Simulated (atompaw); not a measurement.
## actinium (Ac): PAW (atompaw) pseudisation with PBE, scalar-relativistic reference atom.

Input for atompaw 4.2.0.5:

```
Ac 89
GGA-PBE scalarrelativistic loggrid 2001 logderivrange -5 5 251
7 7 6 4 0 0
7 0 1
7 1 0
6 2 2
0 0 0
c
c
c
c
c
v
v
c
c
c
c
v
v
c
c
c
v
c
3
3.00 2.75 2.35 2.55
n
n
y
0.4
n
y
-0.2
n
custom polynom2 7 10 vanderbiltortho besselshape
4 -0.5 ultrasoft
2.50
3.00
2.65
0.90
3.00
3.00
3.00
PWSCFOUT
UPFDX 0.0125d0 UPFXMIN -7.d0 UPFZMESH 89.d0
END
```

Command:

```bash
atompaw < Ac.input > Ac.log
```

Output (summary file):

```
[... start of the log left out ...]
 PAW parameters:
       lmax =            3
         rc =    3.0072825035512536
        irc =         1527
   rc_shape =    2.7675769937134005
    rc_vloc =    2.3602426183581198
    rc_core =    2.5646690553630349
   Vloc: Non norm-conserving form with l= 4;e=  -5.0000E-01
   Projector type: improved polynomial pseudization + Vanderbilt ortho.
   Bessel compensation charge shape zeroed at   2.7676E+00

 Number of basis functions     7
 No.   n  nodes  l      Energy         Cp coeff         Occ
  1    6    5    0   -0.2922895E+01  0.1363948E+01  0.2000000E+01
  2    7    6    0   -0.2675881E+00  0.5208471E+01  0.1000000E+01
  3    6    4    1   -0.1425688E+01  0.6269203E+01  0.6000000E+01
  4    7    5    1   -0.7789409E-01 -0.9028069E+01  0.0000000E+00
  5    6    3    2   -0.1353740E+00  0.4606435E+02  0.2000000E+01
  6  999    4    2    0.4000000E+00  0.5835820E+01  0.0000000E+00
  7  999    1    3   -0.2000000E+00 -0.2265218E+01  0.0000000E+00

 Eigenvalues of overlap operator (in the basis of projectors):
    1       -8.31702418E+01
    2        4.66017310E-01
    3        6.94778655E-01
    4        3.06778229E+01
    5        2.54130715E+03
    6        3.61151173E+03
    7        7.15361824E+05

The overlap operator has at least one negative eigenvalue!
It might be not positive definite...
Program is stopping.
This probably means that your projectors are too similar
or that your PAW basis is incomplete.
Advice: try to change your input parameters (f.i. : reference energies).
```

The run stopped because the overlap operator built from these waves and projectors is not positive definite.

The run took about 11 s on one core of a shared server CPU.
